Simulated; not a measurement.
Reaction (formal exchange of groups at a Te–C bond): `CNC[TeH]` + `COCF` → `COC(F)[TeH]` + dimethylamine

Isolated molecules relaxed with PBE0-D4/def2-TZVP; ΔE leaves out vibrations. CBS: MP2 limit from def2 TZ/QZ plus the TZ coupled-cluster correction, frozen cores. Functionals use def2-TZVPP. Elements past krypton have def2 core potentials. For Te outer-core shells are correlated without core-valence functions, which leaves a few kJ/mol of doubt a bond. Each species was taken in one conformer, which may not be the lowest.

| level | ΔE (kcal/mol) |
| --- | --- |
| BLYP-D4 | 2.8 |
| B97M-V | 2.8 |
| r2SCAN0-D4 | 3.7 |
| CCSD(T)/def2-TZVPP | 4.5 |

What does CCSD(T)/CBS give? (Best estimate.)

The program gave: +4.3 kcal/mol. The listed levels differ from it by -1.5, -1.5, -0.6, 0.2 kcal/mol.

Largest T1 diagnostic among the species: 0.012.

Leaving LDA and LC-ωPBE aside and taking each functional with its dispersion term where it has one, the values, not all of them listed here, spread over 1.8 kcal/mol, from BLYP-D4 to PBE-QIDH. From r2SCAN to r2SCAN0 (25 % exact exchange), in def2-TZVPP and without D4, ΔE moves by +0.9 kcal/mol. In def2-TZVPP, CCSD(T) changes the Hartree–Fock value by −1.3 kcal/mol (the triples alone add −0.3 kcal/mol) and MP2 changes it by −0.8 kcal/mol.

CCSD(T)/CBS has its own doubt, a few kJ/mol and more with outer-core shells, so smaller differences from it don't rank the levels.

Wall-clock times of runs on species here (9 to 11 atoms): BLYP-D4/def2-TZVPP single point (4 runs), 1.1 to 2.1 s each; CCSD(T)/def2-TZVPP single point (4 runs), 26 s to 4.4 min each. They ran on 2 to 4 threads of Arm Neoverse V1 (where recorded). Some hosts were shared, and the program was a development build.
